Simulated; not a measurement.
Reactions of FH$_{6}$N$_{3}$Si (`N[Si](N)(N)F`).

Gas-phase electronic energies from the program, PBE0-D4/def2-TZVP geometries. CCSD(T)/CBS adds triple-zeta CCSD(T) − MP2 to the extrapolated MP2 energy (def2 sets, frozen cores). This one scheme is used for every species. Each species was taken in one conformer, which may not be the lowest.

Order these by ΔE at CCSD(T)/CBS, lowest first. (Estimate.)
A. `N[Si](N)(N)F` + H₂ → `N[SiH](N)F` + NH₃
B. `N[Si](N)(N)F` + `C=N` → `C=N[Si](N)(N)F` + NH₃
C. `N[Si](N)(N)F` + CH₄ → `C[Si](N)(N)N` + H–F
D. `N[Si](N)(N)F` + H–F → `N[Si](N)(F)F` + NH₃
E. `N[Si](N)(N)F` → `NN` + `N[Si]F`
F. `N[Si](N)(N)F` + `CC` → `CC[Si](N)(N)F` + NH₃
G. `N[Si](N)(N)F` + H₂ → `N[SiH](N)N` + H–F
H. `N[Si](N)(N)F` + H₂O → `N[Si](N)(O)F` + NH₃

D (-1.01 eV), H (-0.54 eV), B (+0.12 eV), A (+0.47 eV), F (+0.70 eV), G (+1.46 eV), C (+1.69 eV), E (+4.72 eV).

Largest T1 diagnostic: 0.014, for `N[Si]F`.

Wall-clock times of runs on species here: PBE0-D4/def2-TZVP vibrational analysis (15 runs), 0.15 s to 6.4 min each. They ran on 2 to 4 threads of various AMD EPYC, Arm Neoverse and Intel Xeon processors (where recorded). Some shared hosts; development build.
